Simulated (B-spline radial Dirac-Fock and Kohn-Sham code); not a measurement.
Core-hole lifetimes of Hs²⁺

System: hassium as Hs²⁺, configuration [Rn] 5f14 6d5 7s1 (predicted ground configuration).

The run's input, task.json:

```json
{"items": [{
  "Z": 108,
  "q": 2,
  "cfg": [[1, 0, 2], [2, 0, 2], [2, 1, 6], [3, 0, 2], [3, 1, 6], [3, 2, 10], [4, 0, 2], [4, 1, 6], [4, 2, 10], [4, 3, 14], [5, 0, 2], [5, 1, 6], [5, 2, 10], [5, 3, 14], [6, 0, 2], [6, 1, 6], [6, 2, 5], [7, 0, 1]],
  "A": 269,
  "rrms": 5.9666,
  "do": ["binding", "quiet", "decay"],
  "holes": ["K", "L1", "L2", "L3", "M1", "M2", "M3", "M4", "M5", "N1", "N2", "N3", "N4", "N5", "N6", "N7"]
}]}
```

Command: `python xray_run.py task.json out`

The computed values come from a radial finite-basis atomic code: one-electron (LDA, Dirac) transition rates at Dirac-Fock energies.

Partial widths are in eV. Coster-Kronig decay leaves a hole in the same principal shell; its rates are the weakest part of the model, often 1.5 to 2.5 times too large and more for N holes. Holes without an open Auger channel, or with an unreliable SCF state, are not listed.

```
hole  radiative  Auger  Coster-Kronig  total  fluorescence yield  lifetime (fs)
   K        171   2.99              0    174               0.983        0.00379
  L1       5.83   2.51           12.4   20.7               0.282         0.0318
  L2       9.43   3.19           2.44   15.1               0.626         0.0437
  L3       7.54   5.59              0   13.1               0.574         0.0501
  M1      0.338   2.07           19.2   21.6              0.0157         0.0305
  M2      0.328   2.13           15.0   17.4              0.0188         0.0377
  M3      0.368   3.51           10.5   14.3              0.0257         0.0459
  M4      0.525   4.86          0.649   6.03              0.0871          0.109
  M5      0.472   5.28              0   5.75              0.0821          0.114
  N1     0.0280  0.808           13.8   14.7                   ?              ?
  N2     0.0314  0.858           15.5   16.4             0.00192         0.0402
  N3     0.0194   1.04           10.2   11.2             0.00173         0.0586
  N4     0.0144   1.24           5.14   6.39             0.00226          0.103
  N5     0.0115   1.40           5.69   7.10             0.00161         0.0927
  N6   0.000530   1.31              0   1.31            0.000405          0.503
  N7   0.000454   1.37              0   1.37            0.000332          0.482
```

**Question.** What are the fluorescence yield and the lifetime of the N1 hole?

**Answer.** The yield is the radiative width over the total, 0.00191, and the lifetime is ħ/Γ = 0.0448 fs.
